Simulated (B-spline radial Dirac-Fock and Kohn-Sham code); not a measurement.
How the binding energies of Fm¹²⁺ add up

System: the Fm¹²⁺ ion, 1s2 2s2 2p6 3s2 3p6 3d10 4s2 4p6 4d10 4f14 5s2 5p6 5d10 5f6 6s2 6p2; nuclear rms radius 5.8852 fm (A = 257).

Input of the calculation (task.json; shells as n, l, electrons):

```json
{"items": [{
  "Z": 100,
  "q": 12,
  "cfg": [[1, 0, 2], [2, 0, 2], [2, 1, 6], [3, 0, 2], [3, 1, 6], [3, 2, 10], [4, 0, 2], [4, 1, 6], [4, 2, 10], [4, 3, 14], [5, 0, 2], [5, 1, 6], [5, 2, 10], [5, 3, 6], [6, 0, 2], [6, 1, 2]],
  "A": 257,
  "rrms": 5.8852,
  "do": ["binding"]
}]}
```

Launch: `python xray_run.py task.json out`

Model: Dirac-Fock ΔSCF + Breit + QED. Program: a radial atomic solver. Correlation energy is missing from these numbers. Energies are counted from the vacuum level.

All terms are in eV, carry their sign (relaxation lowers the binding energy) and add up to the binding energy; ⟨r⟩ is the mean radius of the orbital in the initial state.

```tsv
subshell	−ε (Koopmans)	relaxation	Breit	self-energy	vacuum polarisation	binding energy	⟨r⟩ (bohr)
1s	143251.7	-108.20	-645.23	-483.79	137.63	142152.2	0.012
2s	28025.2	-62.67	-83.91	-84.05	23.44	27818.0	0.049
2p1/2	27090.1	-69.23	-139.17	-11.22	3.76	26874.2	0.040
2p3/2	21238.4	-61.20	-68.88	-7.84	-0.66	21099.8	0.051
3s	7514.6	-33.94	-17.27	-19.74	5.57	7449.2	0.129
3p1/2	7086.2	-35.80	-28.93	-3.17	0.99	7019.3	0.121
3p3/2	5696.5	-31.41	-13.40	-2.15	-0.21	5649.3	0.141
3d3/2	5035.6	-35.45	-12.39	1.16	-0.24	4988.7	0.121
3d5/2	4770.5	-34.08	-8.25	0.51	-0.22	4728.5	0.127
4s	2213.3	-14.32	-4.22	-5.42	1.54	2190.9	0.279
4p1/2	2013.5	-14.61	-7.17	-0.76	0.26	1991.2	0.276
4p3/2	1631.5	-12.40	-2.85	-0.50	-0.08	1615.7	0.313
4d3/2	1317.9	-12.85	-2.27	0.36	-0.08	1303.0	0.307
4d5/2	1249.7	-12.23	-1.24	0.20	-0.07	1236.3	0.318
4f5/2	836.2	-13.44	-0.26	0.35	-0.06	822.7	0.301
4f7/2	817.5	-13.11	0.21	0.28	-0.06	804.8	0.306
5s	689.7	-4.37	-1.06	-1.45	0.41	683.2	0.568
5p1/2	604.2	-4.22	-1.75	-0.16	0.06	598.2	0.585
5p3/2	504.3	-3.25	-0.61	-0.10	-0.03	500.3	0.659
5d3/2	375.3	-2.82	-0.38	0.11	-0.03	372.2	0.709
5d5/2	359.8	-2.57	-0.16	0.07	-0.02	357.1	0.733
5f	215.1	-1.63	0.10	0.07	-0.02	213.6	0.888
6s	255.8	-0.65	-0.29	-0.40	0.11	254.6	1.127
6p	209.9	-0.41	-0.26	-0.03	0.00	209.2	1.329
```

For the deepest level, K (1s), the Breit terms make up -0.454 % of the binding energy, QED -0.244 % and orbital relaxation -0.076 %.

Spin-orbit splittings: 2p 5774.4 eV, 3p 1370.0 eV, 3d 260.3 eV, 4p 375.5 eV, 4d 66.72 eV, 4f 17.96 eV, 5p 97.84 eV, 5d 15.09 eV.

Going to the tabulated ground configuration of the next ion removes an electron from O6,7 (5f), computed at 213.6 eV. NIST lists 237 ± 12 eV as the ionisation energy of this species (theoretical), +23.39 eV from the computed value. Where a p, d or f shell is open in either ion the computed value averages over both j values and all terms, while the table refers to the lowest levels; that difference holds spin-orbit splitting (largest in heavy or highly charged ions), term energies where several electrons share open shells, and correlation, and it can reach 10 % or more.
